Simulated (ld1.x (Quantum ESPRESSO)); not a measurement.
# PBEsol PAW dataset for tungsten, scalar-relativistic all-electron reference.

ld1.x (Quantum ESPRESSO) 7.5 input, shortened:

```
&input
   title='W', zed=74., rel=1, dft='PBESOL', iswitch=3,
   config='[Xe] 4f14 5d4 5f-2 6s2 6p0'
 /
 &inputp
   pseudotype=3, lpaw=.true., tm=.true., lloc=-1, rcloc=1.85,
   nlcc=.true., rcore=2.40,
   which_augfun='BESSEL', rmatch_augfun=1.25
 /
8
6S  1  0   2.00   0.00  1.70  2.35  0.0
6S  1  0   0.00   1.45  1.70  2.35  0.0
6P  2  1   0.00   0.00  2.90  3.85  0.0
6P  2  1   0.00   0.50  2.90  3.85  0.0
5D  3  2   4.00   0.00  2.20  2.75  0.0
5D  3  2   0.00   0.85  2.20  2.75  0.0
5F  4  3  -2.00   0.20  2.85  3.10  0.0
5F  4  3  -2.00   3.00  2.85  3.10  0.0
 &test
   configts(1)='5d4 6s2 6p0'
 /
```

All-electron outer shells of the reference configuration (PBEsol, scalar-relativistic, ld1.x):

| shell | level (eV) | outermost node (bohr) | outermost maximum (bohr) |
| --- | --- | --- | --- |
| 5p | -43.22 | 0.57 | 1.09 |
| 4f | -33.24 | – | 0.43 |
| 6s | -5.75 | 1.28 | 2.64 |
| 5d | -4.51 | 0.63 | 1.49 |
| 6p | -1.33 | 1.54 | 3.70 |

Problem. Is a potential produced?

Solution. No. ld1.x (Quantum ESPRESSO) 7.5 stopped with "run_pseudo: Errors in PS-KS equation": the pseudo-atom solver did not find the valence states with the expected number of nodes, which is the usual sign of a ghost state. Before that it printed "Warning: n=1, l=0 expected 0 nodes, found 1".

The calculation behind this lasted 0.76 s of wall time on one thread (processor not recorded).
